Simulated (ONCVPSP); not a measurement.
Pseudopotential generation for Al (Z = 13): ONCV, LDA (Perdew-Wang 92), scalar-relativistic.

Input for ONCVPSP 4.0.1:

```
# ATOM AND REFERENCE CONFIGURATION
# atsym  z   nc   nv     iexc    psfile
  Al 13.00    1    4  -001012      upf
#
#   n    l    f
    1    0    2.00
    2    0    2.00
    2    1    6.00
    3    0    1.00
    3    1    2.00
#
# PSEUDOPOTENTIAL AND OPTIMIZATION
# lmax
    2
#
#   l,   rc,      ep,       ncon, nbas, qcut
    0    1.00    0.00    5    9   14.40
    1    0.90    0.00    4    9   15.60
    2    0.85    0.25    3    7   11.80
#
# LOCAL POTENTIAL
# lloc, lpopt,  rc(5),   dvloc0
    4    5    0.75    0.00
#
# VANDERBILT-KLEINMAN-BYLANDER PROJECTORs
# l, nproj, debl
    0    2    0.60
    1    3    2.30
    2    1    2.00
#
# MODEL CORE CHARGE
# icmod, fcfact, rcfact
    3    3.50    1.45
#
# LOG DERIVATIVE ANALYSIS
# epsh1, epsh2, depsh
   -6.00    5.00    0.04
#
# OUTPUT GRID
# rlmax, drl
    6.00    0.01
#
# TEST CONFIGURATIONS
# ncnf
    4
# nvcnf
#   n    l    f
    4
    2    0    2.00
    2    1    6.00
    3    0    2.00
    3    1    1.00
#
    4
    2    0    2.00
    2    1    6.00
    3    0    2.00
    3    1    0.00
#
    4
    2    0    2.00
    2    1    6.00
    3    0    1.00
    3    1    0.00
#
    4
    2    0    2.00
    2    1    6.00
    3    0    0.00
    3    1    3.00
#
```

Command:

```bash
oncvpsp.x < Al.dat > Al.out
```

Resulting log (shortened: citation, most of the input echo, consistency checks and plot data are left out):

```
ONCVPSP  (Optimized Norm-Conservinng Vanderbilt PSeudopotential)
scalar-relativistic version 4.0.1

#   n    l    f        energy (Ha)
    1    0    2.00    -5.5348976E+01
    2    0    2.00    -4.0164208E+00
    2    1    6.00    -2.6273094E+00
    3    0    1.00    -3.1838364E-01
    3    1    2.00    -1.2515740E-01

Reference configufation results
  iterations    23
  all-electron total energy (Ha)   -2.41576580D+02

Begin loop to  construct optimized pseudo wave functions
and semi-local pseudopoentials for all angular momenta

Calculating optimized projector #   1

 for l=   0

    Fraction of norm inside rc  0.903470
    Optimizing pswf for qcut=  14.40 a_B^-1,  ecut= 103.66 Ha
    Residual kinetic energy error=  4.17D-07 Ha

    Energy error per electron        Cutoff
         Ha          eV             Ha
         0.01000     0.27211       39.93
         0.00100     0.02721       62.44
         0.00010     0.00272       77.87
         0.00001     0.00027       89.39

Calculating optimized projector #   2

 for l=   0

    Fraction of norm inside rc  0.036208
    Optimizing pswf for qcut=  14.40 a_B^-1,  ecut= 103.66 Ha
    Residual kinetic energy error=  1.32D-07 Ha

    Energy error per electron        Cutoff
         Ha          eV             Ha
         0.01000     0.27211       13.52
         0.00100     0.02721       45.55
         0.00010     0.00272       67.40
         0.00001     0.00027       82.70

   Wellstate for l =  1  n =  4
     eigenvalue =   2.1748
     asymptotic potential =   2.6748
     half-point radius =  2.5235

Calculating optimized projector #   1

 for l=   1

    Fraction of norm inside rc  0.843250
    Optimizing pswf for qcut=  15.62 a_B^-1,  ecut= 121.95 Ha
    Residual kinetic energy error=  3.92D-06 Ha

    Energy error per electron        Cutoff
         Ha          eV             Ha
         0.01000     0.27211       77.85
         0.00100     0.02721       93.96
         0.00010     0.00272      106.59
         0.00001     0.00027      116.68

Calculating optimized projector #   2

 for l=   1

    Fraction of norm inside rc  0.020499
    Optimizing pswf for qcut=  15.62 a_B^-1,  ecut= 121.95 Ha
    Residual kinetic energy error=  6.32D-07 Ha

    Energy error per electron        Cutoff
         Ha          eV             Ha
         0.01000     0.27211       53.45
         0.00100     0.02721       76.33
         0.00010     0.00272       94.36
         0.00001     0.00027      108.23

Calculating optimized projector #   3

 for l=   1

    Fraction of norm inside rc  0.044842
    Optimizing pswf for qcut=  15.62 a_B^-1,  ecut= 121.95 Ha
    Residual kinetic energy error=  4.80D-06 Ha

    Energy error per electron        Cutoff
         Ha          eV             Ha
         0.01000     0.27211       67.83
         0.00100     0.02721       88.86
         0.00010     0.00272      105.62
         0.00001     0.00027      117.96

   Wellstate for l =  2  n =  3
     eigenvalue =   0.2500
     asymptotic potential =   0.7500
     half-point radius =  5.2406

Calculating optimized projector #   1

 for l=   2

    Fraction of norm inside rc  0.005272
    Optimizing pswf for qcut=  11.82 a_B^-1,  ecut=  69.87 Ha
    Residual kinetic energy error=  1.54D-06 Ha

    Energy error per electron        Cutoff
         Ha          eV             Ha
         0.01000     0.27211        7.72
         0.00100     0.02721       22.41
         0.00010     0.00272       41.90
         0.00001     0.00027       57.73

Construct Vanderbilt / Kleinmman-Bylander projectors

B matrix Hermiticity error, ll=   0
   1   2    3.1284E-04

  Orthonormal projector coefficients  1.3139E+01  1.6731E+00

B matrix Hermiticity error, ll=   1
   1   2    1.5078E-04
   1   3   -4.4111E-04
   2   3    4.7217E-05

  Orthonormal projector coefficients -1.8804E+01 -8.6434E+00 -1.9031E+00

Model core correction analysis
  based on d2Exc/dn_idn_j

d2excae - all-electron derivatives

   -7.383387D-02   -6.830674D-02   -4.955423D-03   -2.397290D-03
   -6.830739D-02   -7.276273D-02   -5.466537D-03   -3.028706D-03
   -4.955202D-03   -5.466049D-03   -3.762728D-02   -2.854045D-02
   -2.397348D-03   -3.028743D-03   -2.854484D-02   -2.746735D-02

d2excps - pseudofunction derivatives with no core correction

   -7.436534D-02   -7.376009D-02   -5.132926D-03   -2.714489D-03
   -7.376014D-02   -7.602656D-02   -5.766320D-03   -3.141573D-03
   -5.132748D-03   -5.765868D-03   -3.764579D-02   -2.855862D-02
   -2.714568D-03   -3.141637D-03   -2.856301D-02   -2.747125D-02

rms 2nd derivative error    2.104712E-03

rmatch, rhocmatch    0.2069   88.7033

Teter function model core charge with specified parameters

d2excps - pseudofunction derivatives with core correction

   -7.051695D-02   -7.118169D-02   -4.838106D-03   -2.597236D-03
   -7.118156D-02   -7.386285D-02   -5.571858D-03   -3.044648D-03
   -4.837840D-03   -5.571378D-03   -3.762316D-02   -2.854976D-02
   -2.597288D-03   -3.044695D-03   -2.855415D-02   -2.746689D-02

rms 2nd derivative error    1.343242E-03

Pseudoatom total energy  -80.188981

Diagnostic tests using Vanderbilt-Kleinman-Bylander pseudopotentials
  1 or more projectors used as specified by nproj input data

   l    rcore       rmatch      e in        delta e   norm test  slope test

   0   1.0036768   1.0341506  -4.0164208   0.0000171   1.0001327   1.0001349
   0   1.0036768   1.0341506  -0.3183836   0.0000106   1.0000731   1.0000526

   1   0.9012188   0.9285817  -2.6273094  -0.0000264   1.0001412   1.0001698
   1   0.9012188   0.9285817  -0.1251574   0.0000068   1.0000832   1.0000921
   1   0.9012188   0.9285817   2.1748426   0.0000452   1.0003561   1.0003561

   2   0.8539814   0.8799101   0.2500000  -0.0000929   1.0000077   1.0000077

 Testing for bound ghosts
   n   l    E NL Schr. Eq   E Basis Diag.   E Cutoff

   1   0       -4.016404       -4.016357    346.98
   2   0       -0.318373        0.016514    346.98

   2   1       -2.627336       -2.626454    615.86
   3   1       -0.125151        0.600494    615.86

 Testing for highly-localized positive-energy ghosts
       l    <radius>/rc     E Basis Diag.   E Cutoff

Test configuration 0

   n   l     f        eae           eps        diff
   1   0  2.0000  -55.34897555
   2   0  2.0000   -4.01642083   -4.01640368    1.71D-05
   2   1  6.0000   -2.62730943   -2.62733581   -2.64D-05
   3   0  1.0000   -0.31838364   -0.31837301    1.06D-05
   3   1  2.0000   -0.12515740   -0.12515057    6.83D-06

    Total energies and differences
      AE_ref= -2.41576580D+02  AE_tst= -2.41576580D+02  dif=  0.00D+00
      PS_ref= -8.01889807D+01  PS_tst= -8.01889807D+01  dif=  1.42D-14
      PSP excitation error= -1.42D-14

Test configuration 1

   n   l     f        eae           eps        diff
   1   0  2.0000  -55.28193956
   2   0  2.0000   -3.95085762   -3.95049137    3.66D-04
   2   1  6.0000   -2.56228932   -2.56165398    6.35D-04
   3   0  2.0000   -0.28775247   -0.28774069    1.18D-05
   3   1  1.0000   -0.10230788   -0.10229248    1.54D-05

    Total energies and differences
      AE_ref= -2.41576580D+02  AE_tst= -2.41766020D+02  dif= -1.89D-01
      PS_ref= -8.01889807D+01  PS_tst= -8.03784255D+01  dif= -1.89D-01
      PSP excitation error=  4.49D-06

Test configuration 2

   n   l     f        eae           eps        diff
   1   0  2.0000  -55.59509056
   2   0  2.0000   -4.25826699   -4.25783853    4.28D-04
   2   1  6.0000   -2.87010140   -2.86899501    1.11D-03
   3   0  2.0000   -0.54817653   -0.54814329    3.32D-05

    Total energies and differences
      AE_ref= -2.41576580D+02  AE_tst= -2.41551372D+02  dif=  2.52D-02
      PS_ref= -8.01889807D+01  PS_tst= -8.01638033D+01  dif=  2.52D-02
      PSP excitation error=  3.02D-05

Test configuration 3

   n   l     f        eae           eps        diff
   1   0  2.0000  -56.06049498
   2   0  2.0000   -4.70961759   -4.70971479   -9.72D-05
   2   1  6.0000   -3.32137754   -3.32048150    8.96D-04
   3   0  1.0000   -0.87938017   -0.87936955    1.06D-05

    Total energies and differences
      AE_ref= -2.41576580D+02  AE_tst= -2.40839522D+02  dif=  7.37D-01
      PS_ref= -8.01889807D+01  PS_tst= -7.94519586D+01  dif=  7.37D-01
      PSP excitation error=  3.59D-05

Test configuration 4

   n   l     f        eae           eps        diff
   1   0  2.0000  -55.40971934
   2   0  2.0000   -4.07613738   -4.07648237   -3.45D-04
   2   1  6.0000   -2.68639485   -2.68716529   -7.70D-04
   3   1  3.0000   -0.14479582   -0.14479452    1.31D-06

    Total energies and differences
      AE_ref= -2.41576580D+02  AE_tst= -2.41379973D+02  dif=  1.97D-01
      PS_ref= -8.01889807D+01  PS_tst= -7.99923819D+01  dif=  1.97D-01
      PSP excitation error=  8.05D-06
```

The run took about 3.8 s on one core of a shared server CPU.
